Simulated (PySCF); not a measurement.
A mixed set of molecules.

All values: B3LYP/def2-SVPD (PySCF) at GFN2-xTB geometries, gas phase, one conformer each. Core orbitals are frozen in the response; Δα² is half the sum of the squared differences of the principal polarisabilities.

**Question.** Rank by polarisability anisotropy Δα, highest first.
A. `[CH:1]#[C:2]/[CH:3]=[C:4](/[Cl:5])[C@H:6]([CH3:7])[CH:8]=[O:9]` with C3–C4–C6–C7 -110°, C4–C6–C8–O9 139°
B. `[CH2:1]=[CH:2][CH2:3]/[CH:4]=[CH:5]\[O:6][CH:7]=[O:8]` with C1–C2–C3–C4 -118°, C2–C3–C4–C5 115°, C4–C5–O6–C7 -178°, C5–O6–C7–O8 0°
C. `[CH2:1]=[C:2]1[O:3][SiH2:4][CH2:5][CH2:6][C@H:7]1[OH:8]` with C6–C7–O8–H 174°, C1–C2–O3–Si4 -175°, C2–O3–Si4–C5 30°, O3–Si4–C5–C6 -13°, Si4–C5–C6–C7 -34°
D. `[CH:1]#[C:2][Si@H:3]([F:4])[SiH2:5][PH2:6]` with C2–Si3–Si5–P6 -71°, Si3–Si5–P6–H 163° and 70°
E. `Clc1cpc[nH]1`
F. `[CH:1]#[C:2][Si@:3]([F:4])([SiH3:5])[PH2:6]` with C2–Si3–P6–H 172° and 79°

**Answer.** A (8.78 Å³), E (7.05 Å³), B (6.13 Å³), F (5.55 Å³), D (4.27 Å³), C (3.82 Å³).

**Question.** Rank by dipole moment, lowest first.
A. `[CH2:1]=[C:2]1[O:3][SiH2:4][CH2:5][CH2:6][C@H:7]1[OH:8]` with C6–C7–O8–H 174°, C1–C2–O3–Si4 -175°, C2–O3–Si4–C5 30°, O3–Si4–C5–C6 -13°, Si4–C5–C6–C7 -34°
B. `[CH2:1]=[CH:2][CH2:3]/[CH:4]=[CH:5]\[O:6][CH:7]=[O:8]` with C1–C2–C3–C4 -118°, C2–C3–C4–C5 115°, C4–C5–O6–C7 -178°, C5–O6–C7–O8 0°
C. `[CH:1]#[C:2]/[CH:3]=[C:4](/[Cl:5])[C@H:6]([CH3:7])[CH:8]=[O:9]` with C3–C4–C6–C7 -110°, C4–C6–C8–O9 139°
D. `[CH2:1]=[CH:2][CH:3]1[CH2:4][O:5][SiH2:6][O:7][CH2:8]1` with C1–C2–C3–C4 119°, C2–C3–C4–O5 65°, C3–C4–O5–Si6 38°, C4–O5–Si6–O7 -15°, O5–Si6–O7–C8 15°
E. `[CH:1]#[C:2][Si@:3]([F:4])([SiH3:5])[PH2:6]` with C2–Si3–P6–H 172° and 79°
F. `[CH2:1]=[CH:2][C@@H:3]1[CH2:4][CH2:5][Si:6]1([OH:7])[OH:8]` with C1–C2–C3–C4 -147°, C5–Si6–O7–H -50°, C5–Si6–O8–H -147°

**Answer.** F (1.18 D), A (1.48 D), D (1.72 D), E (2.00 D), B (2.23 D), C (2.87 D).

**Question.** Rank by HOMO–LUMO gap, lowest first.
A. `C=CC1CO[SiH2]OC1`
B. `C=C1O[SiH2]CC[C@H]1O`
C. `[SiH2]([Si@@H](F)C#C)P`
D. `C=CC/C=C\OC=O`
E. `ClC1=CP=CN1`
F. `C(/C#C)=C(/[C@@H](C=O)C)Cl`

**Answer.** F (5.21 eV), E (5.62 eV), C (5.92 eV), D (6.16 eV), B (6.42 eV), A (7.19 eV).

All values together:

```tsv
SMILES	formula	μ (D)	HOMO (eV)	LUMO (eV)	α (Å³)	Δα (Å³)	electrons	α per electron (Å³)
C=C1O[SiH2]CC[C@H]1O	C5H10O2Si	1.48	-6.55	-0.13	13.46	3.82	70	0.192
C=CC1CO[SiH2]OC1	C5H10O2Si	1.72	-7.33	-0.14	12.97	4.15	70	0.185
Clc1cpc[nH]1	C3H3ClNP	2.33	-6.32	-0.70	11.79	7.05	60	0.196
C=CC/C=C\OC=O	C6H8O2	2.23	-7.14	-0.98	12.39	6.13	60	0.206
C=C[C@@H]1CC[Si]1(O)O	C5H10O2Si	1.18	-6.42	-0.24	13.48	4.16	70	0.193
C#C[Si@H](F)[SiH2]P	C2H6FPSi2	1.86	-7.45	-1.52	15.37	4.27	70	0.220
C#C[Si@](F)([SiH3])P	C2H6FPSi2	2.00	-7.37	-1.31	15.87	5.55	70	0.227
C#C/C=C(/Cl)[C@H](C)C=O	C7H7ClO	2.87	-7.01	-1.80	15.32	8.78	74	0.207
```

Conformers: `[CH2:1]=[C:2]1[O:3][SiH2:4][CH2:5][CH2:6][C@H:7]1[OH:8]` with C6–C7–O8–H 174°, C1–C2–O3–Si4 -175°, C2–O3–Si4–C5 30°, O3–Si4–C5–C6 -13°, Si4–C5–C6–C7 -34°; `[CH2:1]=[CH:2][CH:3]1[CH2:4][O:5][SiH2:6][O:7][CH2:8]1` with C1–C2–C3–C4 119°, C2–C3–C4–O5 65°, C3–C4–O5–Si6 38°, C4–O5–Si6–O7 -15°, O5–Si6–O7–C8 15°; `[CH2:1]=[CH:2][CH2:3]/[CH:4]=[CH:5]\[O:6][CH:7]=[O:8]` with C1–C2–C3–C4 -118°, C2–C3–C4–C5 115°, C4–C5–O6–C7 -178°, C5–O6–C7–O8 0°; `[CH2:1]=[CH:2][C@@H:3]1[CH2:4][CH2:5][Si:6]1([OH:7])[OH:8]` with C1–C2–C3–C4 -147°, C5–Si6–O7–H -50°, C5–Si6–O8–H -147°; `[CH:1]#[C:2][Si@H:3]([F:4])[SiH2:5][PH2:6]` with C2–Si3–Si5–P6 -71°, Si3–Si5–P6–H 163° and 70°; `[CH:1]#[C:2][Si@:3]([F:4])([SiH3:5])[PH2:6]` with C2–Si3–P6–H 172° and 79°; `[CH:1]#[C:2]/[CH:3]=[C:4](/[Cl:5])[C@H:6]([CH3:7])[CH:8]=[O:9]` with C3–C4–C6–C7 -110°, C4–C6–C8–O9 139°.

**Question.** How closely does the mean polarisability follow the number of electrons in this set?

**Answer.** The correlation coefficient is 0.75; α per electron runs from 0.185 to 0.227 Å³.

Cost: 8 timed runs behind this (TDDFT B3LYP/def2-SVPD; inputs of 9 to 18 atoms) needed 12 s to 2.4 min of wall time each (median 67 s), on one thread of various Arm Neoverse and Intel Xeon processors (where recorded). Some hosts were shared with other jobs, which can slow a run.
